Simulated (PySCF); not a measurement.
A PySCF script (with the pyscf-properties extension) for the NMR shieldings of SMILES C([Si@@H](C(Cl)Cl)Br)(Cl)(Cl)Cl, C2H2BrCl5Si, on a GFN2-xTB geometry:

```python
import basis_set_exchange as bse
import numpy as np
from pyscf import gto, dft
from pyscf.prop import nmr

atoms = """
Cl   -2.939404   -0.895226    0.097561
C    -1.331629   -0.622715   -0.625899
Cl   -1.471108    0.498195   -1.999917
Si   -0.217651    0.122415    0.741835
Br    0.085745   -1.445614    2.238186
C     1.511165    0.549464   -0.011723
Cl    2.066199   -0.791031   -1.047070
Cl    1.383999    2.026837   -0.988673
Cl    2.710280    0.823168    1.271696
H    -0.999183   -1.582339   -1.023598
H    -0.792989    1.319517    1.321639
"""
names = dict.fromkeys(["Cl", "C", "Si", "Br", "H"], "pcSseg-1")
basis = {el: gto.basis.parse(bse.get_basis(n, elements=[el], fmt="nwchem")) for el, n in names.items()}
mol = gto.M(atom=atoms, basis=basis, charge=0, verbose=0)
mf = dft.RKS(mol, xc="PBE0")
mf.grids.level = 2
mf.grids.alignment = dft.numint.BLKSIZE   # the property module wants whole blocks of grid points
mf.conv_tol = 1e-9
mf.kernel()

calc = nmr.RKS(mf)   # GIAO
C = mf.mo_coeff
Co = C[:, mf.mo_occ > 0]
resp = mf.gen_response(singlet=True, hermi=2)
def vind(x):   # induced exchange potential for any number of trial vectors
    d = np.einsum("pi,xij,qj->xpq", C, 2 * x.reshape(-1, C.shape[1], Co.shape[1]), Co, optimize=True)
    return np.einsum("xpq,pi,qj->xij", resp(d - d.transpose(0, 2, 1)), C, Co, optimize=True).ravel()
mo1, _ = nmr.rhf.solve_mo1(calc, with_cphf=vind)
sigma = calc.kernel(mo1)
for i, s in enumerate(sigma):   # ppm
    print("%2d %-2s %9.2f" % (i, mol.atom_pure_symbol(i), np.trace(s) / 3))
```

Q: Give the expected output.

A: 
```
 0 Cl    728.48
 1 C     113.72
 2 Cl    718.77
 3 Si    350.63
 4 Br   2643.28
 5 C      74.30
 6 Cl    530.99
 7 Cl    494.35
 8 Cl    498.43
 9 H      25.89
10 H      26.63
```

These numbers come from an equivalent density-fitted implementation of the same equations, which agrees with the script to about 0.01 ppm for H and up to a few tenths of a ppm for heavy atoms, so last digits may differ.

Relativistic effects, spin–orbit coupling among them, are left out; they matter for Br and for the light atoms bonded to it.

Size and cost of the density-fitted run: 229 basis functions, 110 s wall time on 1 thread of an Arm Neoverse N1, shared host; peak memory 1 GiB.
